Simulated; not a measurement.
## Nudged elastic band run: C$_{2}$H$_{5}$ClSSi

Input:

```yaml
crystal:
  periodic: [false, false, false]
  atoms:
    - { symbol: Si, position_ang: [-1.383794, -0.968009, -0.107382] }
    - { symbol: C, position_ang: [0.299346, -0.151274, -0.112842] }
    - { symbol: Cl, position_ang: [1.597299, -1.135686, -0.747365] }
    - { symbol: C, position_ang: [0.541026, 1.09785, 0.328306] }
    - { symbol: S, position_ang: [2.037996, 1.97692, 0.38336] }
    - { symbol: H, position_ang: [-2.360326, 0.011624, 0.456539] }
    - { symbol: H, position_ang: [-1.780317, -1.343212, -1.496791] }
    - { symbol: H, position_ang: [-1.357119, -2.203158, 0.730685] }
    - { symbol: H, position_ang: [-0.303955, 1.676253, 0.71654] }
    - { symbol: H, position_ang: [2.792845, 0.987491, -0.14815] }
basis:
  gaussian: { orbitals: def2-SVP }
hamiltonian:
  xc: pbe0
  dispersion: d4
neb:
  order_check: false
  images: 5
  f_tol: 0.05
  max_iterations: 60
  final_atoms:
    - { symbol: Si, position_ang: [-1.53879233, -1.17968185, -0.20808374] }
    - { symbol: C, position_ang: [0.03907182, -0.16836075, -0.18644177] }
    - { symbol: Cl, position_ang: [1.48105168, -1.1324174, -0.68881805] }
    - { symbol: C, position_ang: [0.05890508, 1.11799076, 0.17332886] }
    - { symbol: S, position_ang: [1.57636076, 1.96237602, 0.04019445] }
    - { symbol: H, position_ang: [-2.6705611, -0.34488717, 0.28535636] }
    - { symbol: H, position_ang: [-1.82238184, -1.64961987, -1.59884552] }
    - { symbol: H, position_ang: [-1.37468392, -2.38497465, 0.66136245] }
    - { symbol: H, position_ang: [1.64479372, 2.56295989, 1.25284634] }
    - { symbol: H, position_ang: [2.68923713, 1.16541401, 0.27200062] }
  initial_path:
    images:
      - { positions_ang: [[-1.383794, -0.968009, -0.107382], [0.299346, -0.151274, -0.112842], [1.597299, -1.135686, -0.747365], [0.541026, 1.09785, 0.328306], [2.037996, 1.97692, 0.38336], [-2.360326, 0.011624, 0.456539], [-1.780317, -1.343212, -1.496791], [-1.357119, -2.203158, 0.730685], [-0.303955, 1.676253, 0.71654], [2.792845, 0.987491, -0.14815]] }
      - { positions_ang: [[-1.38719084, -1.02999886, -0.1198483], [0.27412059, -0.18688759, -0.12254616], [1.59230034, -1.13937319, -0.75391751], [0.50239859, 1.07069452, 0.32662541], [1.9680751, 1.95282055, 0.38284619], [-2.39981462, -0.05248989, 0.43612086], [-1.78616439, -1.38448703, -1.51200663], [-1.35912405, -2.24187637, 0.71154346], [-0.06810268, 1.97260513, 0.78432805], [2.74650296, 0.98779174, -0.13024538]] }
      - { positions_ang: [[-1.39058768, -1.09198873, -0.13231461], [0.24889518, -0.22250117, -0.13225031], [1.58730167, -1.14306038, -0.76047002], [0.46377118, 1.04353904, 0.32494482], [1.8981542, 1.92872109, 0.38233239], [-2.43930324, -0.11660378, 0.41570272], [-1.79201178, -1.42576205, -1.52722225], [-1.36112909, -2.28059475, 0.69240192], [0.16774964, 2.26895726, 0.85211611], [2.70016092, 0.98809248, -0.11234077]] }
      - { positions_ang: [[-1.39398452, -1.15397859, -0.14478091], [0.22366977, -0.25811476, -0.14195447], [1.58230301, -1.14674758, -0.76702254], [0.42514377, 1.01638356, 0.32326423], [1.8282333, 1.90462164, 0.38181858], [-2.47879186, -0.18071768, 0.39528458], [-1.79785918, -1.46703708, -1.54243788], [-1.36313414, -2.31931312, 0.67326038], [0.40360197, 2.56530939, 0.91990416], [2.65381888, 0.98839322, -0.09443615]] }
      - { positions_ang: [[-1.44225379, -1.16254635, -0.16588185], [0.16213712, -0.22819675, -0.15678357], [1.54855257, -1.14197085, -0.74095437], [0.30306421, 1.05025263, 0.27328578], [1.74427579, 1.9238731, 0.26794387], [-2.54271494, -0.23544084, 0.35864184], [-1.8060334, -1.52789801, -1.56124043], [-1.36698407, -2.3412003, 0.66929441], [0.81733255, 2.56452622, 1.03088489], [2.66562496, 1.04740015, 0.02770944]] }
      - { positions_ang: [[-1.49052306, -1.1711141, -0.1869828], [0.10060447, -0.19827875, -0.17161267], [1.51480212, -1.13719413, -0.71488621], [0.18098464, 1.08412169, 0.22330732], [1.66031828, 1.94312456, 0.15406916], [-2.60663802, -0.29016401, 0.3219991], [-1.81420762, -1.58875894, -1.58004297], [-1.370834, -2.36308747, 0.66532843], [1.23106314, 2.56374305, 1.14186561], [2.67743105, 1.10640708, 0.14985503]] }
      - { positions_ang: [[-1.53879233, -1.17968185, -0.20808374], [0.03907182, -0.16836075, -0.18644177], [1.48105168, -1.1324174, -0.68881805], [0.05890508, 1.11799076, 0.17332886], [1.57636076, 1.96237602, 0.04019445], [-2.6705611, -0.34488717, 0.28535636], [-1.82238184, -1.64961987, -1.59884552], [-1.37468392, -2.38497465, 0.66136245], [1.64479372, 2.56295989, 1.25284634], [2.68923713, 1.16541401, 0.27200062]] }
```

Run as:

```bash
$ dft run input.yaml --threads 2 --pin off --max-ram 3072MiB --backend cpu --events-out ev --progress --plain --runs-dir out
```

Output, in part (warnings, iteration lines):

```
NEB end point (image 0): max|allowed force component| = 6.777e-3 eV/Å (the criterion of neb.relax_end_points is 1.000e-2)
NEB end point (image 6): max|allowed force component| = 1.626e-2 eV/Å (the criterion of neb.relax_end_points is 1.000e-2)
NEB iter   1: max|band force component| = 4.266e0 eV/Å  barrier→ = 5.3179 eV  barrier← = 2.1962 eV  Δτ_max = 0.2000 Å  (195 SCF iters)
NEB iter   2: max|band force component| = 2.622e0 eV/Å  barrier→ = 4.5416 eV  barrier← = 1.4199 eV  Δτ_max = 0.2000 Å  (154 SCF iters)
NEB iter   3: max|band force component| = 4.659e0 eV/Å  barrier→ = 4.1975 eV  barrier← = 1.0758 eV  Δτ_max = 0.1013 Å  (150 SCF iters)
NEB iter   4: max|band force component| = 2.040e0 eV/Å  barrier→ = 4.0341 eV  barrier← = 0.9124 eV  Δτ_max = 0.1756 Å  (151 SCF iters)
NEB iter   5: max|band force component| = 1.438e0 eV/Å  barrier→ = 4.1270 eV  barrier← = 1.0052 eV  Δτ_max = 0.1099 Å  (154 SCF iters)
NEB iter   6: max|band force component| = 9.629e-1 eV/Å  barrier→ = 4.0556 eV  barrier← = 0.9339 eV  Δτ_max = 0.2000 Å  (152 SCF iters)
NEB iter   7: max|band force component| = 6.214e-1 eV/Å  barrier→ = 3.9042 eV  barrier← = 0.7825 eV  Δτ_max = 0.1997 Å  (153 SCF iters)
NEB iter   8: max|band force component| = 1.737e0 eV/Å  barrier→ = 3.7612 eV  barrier← = 0.6394 eV  Δτ_max = 0.1001 Å  (148 SCF iters)
NEB iter   9: max|band force component| = 9.503e-1 eV/Å  barrier→ = 3.6413 eV  barrier← = 0.5196 eV  CI = image 4  Δτ_max = 0.2000 Å  (154 SCF iters)
NEB iter  10: max|band force component| = 7.321e-1 eV/Å  barrier→ = 3.9181 eV  barrier← = 0.7963 eV  CI = image 4  Δτ_max = 0.2000 Å  (152 SCF iters)
NEB iter  11: max|band force component| = 1.080e0 eV/Å  barrier→ = 3.9941 eV  barrier← = 0.8723 eV  CI = image 4  Δτ_max = 0.0987 Å  (151 SCF iters)
NEB iter  12: max|band force component| = 5.333e-1 eV/Å  barrier→ = 3.9470 eV  barrier← = 0.8253 eV  CI = image 4  Δτ_max = 0.1314 Å  (150 SCF iters)
NEB iter  13: max|band force component| = 4.728e-1 eV/Å  barrier→ = 3.9548 eV  barrier← = 0.8330 eV  CI = image 4  Δτ_max = 0.1971 Å  (150 SCF iters)
NEB iter  14: max|band force component| = 4.003e-1 eV/Å  barrier→ = 3.9411 eV  barrier← = 0.8194 eV  CI = image 4  Δτ_max = 0.0346 Å  (154 SCF iters)
NEB iter  15: max|band force component| = 2.443e-1 eV/Å  barrier→ = 3.9370 eV  barrier← = 0.8153 eV  CI = image 4  Δτ_max = 0.0173 Å  (148 SCF iters)
NEB iter  16: max|band force component| = 1.234e-1 eV/Å  barrier→ = 3.9343 eV  barrier← = 0.8125 eV  CI = image 4  Δτ_max = 0.0371 Å  (143 SCF iters)
NEB iter  17: max|band force component| = 1.128e-1 eV/Å  barrier→ = 3.9302 eV  barrier← = 0.8084 eV  CI = image 4  Δτ_max = 0.0220 Å  (147 SCF iters)
NEB iter  18: max|band force component| = 1.137e-1 eV/Å  barrier→ = 3.9270 eV  barrier← = 0.8053 eV  CI = image 4  Δτ_max = 0.0368 Å  (144 SCF iters)
NEB iter  19: max|band force component| = 1.272e-1 eV/Å  barrier→ = 3.9218 eV  barrier← = 0.8000 eV  CI = image 4  Δτ_max = 0.0685 Å  (149 SCF iters)
NEB iter  20: max|band force component| = 1.528e-1 eV/Å  barrier→ = 3.9116 eV  barrier← = 0.7899 eV  CI = image 4  Δτ_max = 0.0986 Å  (152 SCF iters)
NEB iter  21: max|band force component| = 2.514e-1 eV/Å  barrier→ = 3.8894 eV  barrier← = 0.7676 eV  CI = image 4  Δτ_max = 0.1622 Å  (152 SCF iters)
NEB iter  22: max|band force component| = 4.355e-1 eV/Å  barrier→ = 3.8460 eV  barrier← = 0.7243 eV  CI = image 4  Δτ_max = 0.1630 Å  (152 SCF iters)
NEB iter  23: max|band force component| = 4.412e-1 eV/Å  barrier→ = 3.7972 eV  barrier← = 0.6754 eV  CI = image 4  Δτ_max = 0.1989 Å  (154 SCF iters)
NEB iter  24: max|band force component| = 6.279e-1 eV/Å  barrier→ = 3.7819 eV  barrier← = 0.6602 eV  CI = image 4  Δτ_max = 0.0997 Å  (150 SCF iters)
NEB iter  25: max|band force component| = 4.196e-1 eV/Å  barrier→ = 3.7556 eV  barrier← = 0.6338 eV  CI = image 4  Δτ_max = 0.1993 Å  (154 SCF iters)
NEB iter  26: max|band force component| = 1.103e0 eV/Å  barrier→ = 3.7898 eV  barrier← = 0.6681 eV  CI = image 4  Δτ_max = 0.0997 Å  (152 SCF iters)
NEB iter  27: max|band force component| = 4.819e-1 eV/Å  barrier→ = 3.7599 eV  barrier← = 0.6382 eV  CI = image 4  Δτ_max = 0.1990 Å  (152 SCF iters)
NEB iter  28: max|band force component| = 1.282e0 eV/Å  barrier→ = 3.7551 eV  barrier← = 0.6334 eV  CI = image 4  Δτ_max = 0.0994 Å  (153 SCF iters)
NEB iter  29: max|band force component| = 1.511e0 eV/Å  barrier→ = 3.7488 eV  barrier← = 0.6270 eV  CI = image 4  Δτ_max = 0.0503 Å  (150 SCF iters)
NEB iter  30: max|band force component| = 2.605e-1 eV/Å  barrier→ = 3.7458 eV  barrier← = 0.6240 eV  CI = image 4  Δτ_max = 0.0999 Å  (152 SCF iters)
NEB iter  31: max|band force component| = 2.129e-1 eV/Å  barrier→ = 3.7408 eV  barrier← = 0.6191 eV  CI = image 4  Δτ_max = 0.1983 Å  (151 SCF iters)
NEB iter  32: max|band force component| = 2.474e-1 eV/Å  barrier→ = 3.7418 eV  barrier← = 0.6201 eV  CI = image 4  Δτ_max = 0.1000 Å  (150 SCF iters)
NEB iter  33: max|band force component| = 2.668e-1 eV/Å  barrier→ = 3.7354 eV  barrier← = 0.6136 eV  CI = image 4  Δτ_max = 0.1002 Å  (151 SCF iters)
NEB iter  34: max|band force component| = 2.793e-1 eV/Å  barrier→ = 3.7344 eV  barrier← = 0.6126 eV  CI = image 4  Δτ_max = 0.1000 Å  (153 SCF iters)
NEB iter  35: max|band force component| = 2.551e-1 eV/Å  barrier→ = 3.7352 eV  barrier← = 0.6134 eV  CI = image 4  Δτ_max = 0.0987 Å  (146 SCF iters)
NEB iter  36: max|band force component| = 2.021e-1 eV/Å  barrier→ = 3.7320 eV  barrier← = 0.6103 eV  CI = image 4  Δτ_max = 0.1003 Å  (153 SCF iters)
NEB iter  37: max|band force component| = 2.146e-1 eV/Å  barrier→ = 3.7321 eV  barrier← = 0.6103 eV  CI = image 4  Δτ_max = 0.1004 Å  (153 SCF iters)
NEB iter  38: max|band force component| = 4.457e-1 eV/Å  barrier→ = 3.7347 eV  barrier← = 0.6130 eV  CI = image 4  Δτ_max = 0.2000 Å  (156 SCF iters)
NEB iter  39: max|band force component| = 6.517e-1 eV/Å  barrier→ = 3.7291 eV  barrier← = 0.6073 eV  CI = image 4  Δτ_max = 0.0857 Å  (152 SCF iters)
NEB iter  40: max|band force component| = 6.434e-1 eV/Å  barrier→ = 3.7155 eV  barrier← = 0.5938 eV  CI = image 4  Δτ_max = 0.0995 Å  (151 SCF iters)
NEB iter  41: max|band force component| = 4.671e-1 eV/Å  barrier→ = 3.6816 eV  barrier← = 0.5599 eV  CI = image 4  Δτ_max = 0.2000 Å  (150 SCF iters)
NEB iter  42: max|band force component| = 9.150e-1 eV/Å  barrier→ = 3.6849 eV  barrier← = 0.5632 eV  CI = image 4  Δτ_max = 0.0996 Å  (156 SCF iters)
NEB iter  43: max|band force component| = 8.186e-1 eV/Å  barrier→ = 3.6679 eV  barrier← = 0.5462 eV  CI = image 4  Δτ_max = 0.1985 Å  (150 SCF iters)
NEB iter  44: max|band force component| = 6.151e-1 eV/Å  barrier→ = 3.6408 eV  barrier← = 0.5190 eV  CI = image 4  Δτ_max = 0.2000 Å  (148 SCF iters)
NEB iter  45: max|band force component| = 6.535e-1 eV/Å  barrier→ = 3.6284 eV  barrier← = 0.5067 eV  CI = image 4  Δτ_max = 0.1985 Å  (151 SCF iters)
NEB iter  46: max|band force component| = 5.547e-1 eV/Å  barrier→ = 3.6448 eV  barrier← = 0.5230 eV  CI = image 4  Δτ_max = 0.2000 Å  (149 SCF iters)
NEB iter  47: max|band force component| = 8.373e-1 eV/Å  barrier→ = 3.6524 eV  barrier← = 0.5307 eV  CI = image 4  Δτ_max = 0.1021 Å  (155 SCF iters)
NEB iter  48: max|band force component| = 1.081e0 eV/Å  barrier→ = 3.6994 eV  barrier← = 0.5776 eV  CI = image 3  Δτ_max = 0.0504 Å  (145 SCF iters)
NEB iter  49: max|band force component| = 1.056e0 eV/Å  barrier→ = 3.6426 eV  barrier← = 0.5209 eV  CI = image 3  Δτ_max = 0.0505 Å  (155 SCF iters)
NEB iter  50: max|band force component| = 9.110e-1 eV/Å  barrier→ = 3.6593 eV  barrier← = 0.5376 eV  CI = image 3  Δτ_max = 0.1008 Å  (158 SCF iters)
NEB iter  51: max|band force component| = 1.088e0 eV/Å  barrier→ = 3.6931 eV  barrier← = 0.5714 eV  CI = image 3  Δτ_max = 0.1052 Å  (153 SCF iters)
NEB iter  52: max|band force component| = 1.206e0 eV/Å  barrier→ = 3.7151 eV  barrier← = 0.5934 eV  CI = image 3  Δτ_max = 0.0501 Å  (150 SCF iters)
NEB iter  53: max|band force component| = 5.672e-1 eV/Å  barrier→ = 3.7344 eV  barrier← = 0.6127 eV  CI = image 3  Δτ_max = 0.0999 Å  (155 SCF iters)
NEB iter  54: max|band force component| = 7.423e-1 eV/Å  barrier→ = 3.7472 eV  barrier← = 0.6255 eV  CI = image 3  Δτ_max = 0.1992 Å  (153 SCF iters)
NEB iter  55: max|band force component| = 8.120e-1 eV/Å  barrier→ = 3.7481 eV  barrier← = 0.6263 eV  CI = image 3  Δτ_max = 0.1983 Å  (153 SCF iters)
NEB iter  56: max|band force component| = 6.989e-1 eV/Å  barrier→ = 3.7442 eV  barrier← = 0.6225 eV  CI = image 3  Δτ_max = 0.2000 Å  (146 SCF iters)
NEB iter  57: max|band force component| = 8.623e-1 eV/Å  barrier→ = 3.7408 eV  barrier← = 0.6190 eV  CI = image 3  Δτ_max = 0.1017 Å  (154 SCF iters)
NEB iter  58: max|band force component| = 8.442e-1 eV/Å  barrier→ = 3.7391 eV  barrier← = 0.6174 eV  CI = image 3  Δτ_max = 0.1021 Å  (149 SCF iters)
NEB iter  59: max|band force component| = 6.752e-1 eV/Å  barrier→ = 3.7383 eV  barrier← = 0.6165 eV  CI = image 3  Δτ_max = 0.1022 Å  (158 SCF iters)
NEB iter  60: max|band force component| = 4.014e-1 eV/Å  barrier→ = 3.7378 eV  barrier← = 0.6160 eV  CI = image 3  Δτ_max = 0.2000 Å  (149 SCF iters)
Error: NEB band did not converge after 60 iterations: max|band force component| = 4.01e-1 eV/Å (threshold 5.0e-2); raise `neb.max_iterations` in a new run, which can start from the last band evaluated (`neb.initial_path`, with `crystal.atoms` and `neb.final_atoms` set to its first and last images), …
```

The run ended unconverged. The band didn't meet its force threshold, so its energies are provisional: the largest band force was still 0.40 eV/Å, and over the last iterations the top stayed at 3.74 eV. Neighbouring images lie up to 3.2 Å apart, so the band is torn or far too coarse. Inner images lie below an end point, which means an intermediate or an end that isn't the lowest structure nearby. The orbitals stay closed-shell, which can raise the energy where a bond breaks towards radicals; this wasn't checked here.

Final band (atoms are numbered from 1 in the order of the input):

| image | path coordinate (Å) | energy (eV) | C4–H9 (Å) | S5–H9 (Å) |
| --- | --- | --- | --- | --- |
| 0 | 0.00 | 0.00 | 1.10 | 2.38 |
| 1 | 1.05 | 0.21 | 1.09 | 2.41 |
| 2 | 2.09 | 1.16 | 1.08 | 2.10 |
| 3 | 3.14 | 3.74 | 1.63 | 1.41 |
| 4 | 6.26 | 1.99 | 4.50 | 1.35 |
| 5 | 9.42 | 3.34 | 2.45 | 1.36 |
| 6 | 12.53 | 3.12 | 2.40 | 1.35 |

The run took 12 min on 2 threads of Arm Neoverse V2 (shared host), peak memory 0.26 GiB.
